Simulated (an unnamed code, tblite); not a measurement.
Cost and result up the ladder for ZrCp(SMe)3 (C₈H₁₄S₃Zr) (26 atoms). Charge 0, multiplicity 1. Geometry: PBE-D4/def2-SVP.

```xyz
26

Zr   -0.5551    0.1458   -0.3127
C     1.0274   -1.0020    1.2908
C     1.1208    0.3990    1.5386
C     1.6998    1.0120    0.3835
C     1.9586   -0.0083   -0.5766
C     1.5348   -1.2522   -0.0194
H     0.6207   -1.7529    1.9800
H     0.8199    0.9148    2.4580
H     1.8984    2.0850    0.2624
H     2.3984    0.1314   -1.5714
H     1.5953   -2.2296   -0.5137
S    -2.0086    1.7988    0.7552
C    -2.0570    1.4565    2.5617
H    -3.0390    1.8014    2.9419
H    -1.2590    2.0225    3.0836
H    -1.9564    0.3748    2.7782
S    -2.0152   -1.8159   -0.2074
C    -1.1180   -3.4010   -0.4346
H    -0.5783   -3.4187   -1.4006
H    -1.8675   -4.2155   -0.4326
H    -0.4046   -3.5767    0.3945
S    -0.6741    0.8716   -2.6459
C     0.5353    2.2045   -3.0119
H    -0.0045    3.1703   -3.0536
H     0.9949    2.0079   -3.9999
H     1.3329    2.2766   -2.2482
```

The unnamed code on 2 threads of AMD EPYC 7R13 on a shared host and a share (18 GiB) of an NVIDIA H100 80GB HBM3; xTB runs through tblite. Times are rough, summed over both states, and most runs start from the orbitals of an earlier one. PBE0-D4/def2-TZVP serves as the yardstick here, not as an exact answer. The other state is a doublet.

In the def2 sets Zr takes a core potential; there is no spin–orbit coupling. The xTB rows come from tblite. Single mean-field runs in def2-TZVP are fitted with def2-universal-jkfit. HOMO above LUMO, or a gap near zero within one spin, warns that the state may not be the lowest or that an electron is smeared out.

Raw xTB energies of ions are shifted by several eV.

```
                           level  functions  wall time
                        GFN2-xTB         82          –
                        GFN1-xTB         96          –
                PBE-D4/def2-TZVP        483      7.1 s
BHLYP-D4/def2-TZVP (with forces)        483       10 s
 PBE0-D4/def2-TZVP (with forces)        483       13 s
```

Task: Estimate what each level gives for the vertical IE (eV).

Result: 
| level | vertical IE (eV) | difference from PBE0-D4/def2-TZVP (eV) | remarks |
| --- | --- | --- | --- |
| GFN2-xTB | 11.89 | 3.84 | – |
| GFN1-xTB | 12.77 | 4.72 | – |
| PBE-D4/def2-TZVP | 7.68 | -0.37 | gap within one spin near zero (+1 doublet) |
| BHLYP-D4/def2-TZVP (with forces) | 8.17 | 0.13 | – |
| PBE0-D4/def2-TZVP (with forces) | 8.05 | 0.00 | – |
